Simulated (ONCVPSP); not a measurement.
# neptunium: variants of one ONCV potential

Base potential:

```json
{
  "Element": "Np",
  "Generator": "ONCVPSP 4.0.1",
  "Type": "optimised norm-conserving Vanderbilt (ONCV)",
  "Functional": "PBE",
  "Relativity": "scalar-relativistic",
  "Frozen core": "[Xe] 4f14",
  "Valence charge": "25",
  "Reference configuration": "5d10 5f3.5 6s2 6p6 6d1.5 7s2",
  "Partial waves": "6s+7s: rc 2.10 bohr, ncon 3, nbas 6, qcut 4.6 1/bohr, 2 projectors; 6p: rc 2.00 bohr, ncon 3, nbas 7, qcut 3.7 1/bohr, 1 projector; 5d+6d: rc 1.60 bohr, ncon 4, nbas 8, qcut 8.7 1/bohr, 2 projectors; 5f: rc 1.30 bohr, ncon 4, nbas 8, qcut 7.4 1/bohr, 2 projectors, debl 1.5 Ha",
  "Local potential": "polynomial inside 1.00 bohr (lpopt 5, dvloc0 0 Ha)",
  "Core correction": "Teter function, fcfact 5, rcfact 1.3"
}
```

Cutoffs, loose and tight: the cutoffs (Ha) at which the residual kinetic energy of the hardest occupied pseudo-wave falls to 1 and 0.1 mHa per electron. They do not see the model core or the augmentation charge, which bear on the density cutoff. Test errors are all-electron minus pseudo excitation energies from the reference, over the configurations 5d10 5f4 6s2 6p6 6d1 7s2; 5d10 5f4 6s2 6p6 6d1 7s1; 5d10 5f4 6s2 6p6 6d1 7s0; 5d10 5f4 6s2 6p6 6d1 7s1 7p1. A dash means not determined; rows that change the core or the reference have their own tests. The largest error is taken over the tests solved by every variant that gives reliable tests at all: 5d10 5f4 6s2 6p6 6d1 7s0; 5d10 5f4 6s2 6p6 6d1 7s1; 5d10 5f4 6s2 6p6 6d1 7s2.

A true bound ghost makes a file unfit for plane-wave use even where its test errors are small: the radial tests pick states by their node count and pass the ghost by.

| change | outcome | cutoff, loose | cutoff, tight | bound ghosts | GHOST(+) flags above zero | largest test error (meV) |
| --- | --- | --- | --- | --- | --- | --- |
| base | generated | 155 Ha | 194 Ha | s, p | f | -15 |
| s: qcut 3.1; p: qcut 2.5; d: qcut 5.9; f: qcut 5 | failed: ERROR pspot: first pseudo wave function has node, program will stop | – | – | – | – | – |
| s: qcut 3.7; p: qcut 3; d: qcut 6.9; f: qcut 5.9 | failed: ERROR pspot: first pseudo wave function has node, program will stop | – | – | – | – | – |
| s: qcut 4.2; p: qcut 3.4; d: qcut 7.9; f: qcut 6.7 | failed: ERROR pspot: first pseudo wave function has node, program will stop | – | – | – | – | – |
| s: qcut 5.3; p: qcut 4.3; d: qcut 10; f: qcut 8.5 | generated | 139 Ha | 164 Ha | s, p | f | -20 |
| s: qcut 6.6; p: qcut 5.3; d: qcut 12.5; f: qcut 10.6 | failed: ERROR pspot: first pseudo wave function has node, program will stop | – | – | – | – | – |

Q: What comes out with this change to the base: s: qcut 5.9; p: qcut 4.8; d: qcut 11.2; f: qcut 9.5?

A: outcome: generated; cutoff, loose: 60 Ha; cutoff, tight: 150 Ha; bound ghosts: s, p; GHOST(+) flags above zero: s; largest test error (meV): -24.

Q: What comes out with this change to the base: s: qcut 4.9; p: qcut 4; d: qcut 9.3; f: qcut 7.9?

A: outcome: generated; cutoff, loose: 150 Ha; cutoff, tight: 171 Ha; bound ghosts: s, p; GHOST(+) flags above zero: f; largest test error (meV): -17.

Time and hardware: 8 timed runs behind this (4 unconverged or failed) lasted 0.2 to 4.7 s of wall time each (median 2.8 s), on one thread (processor not recorded).
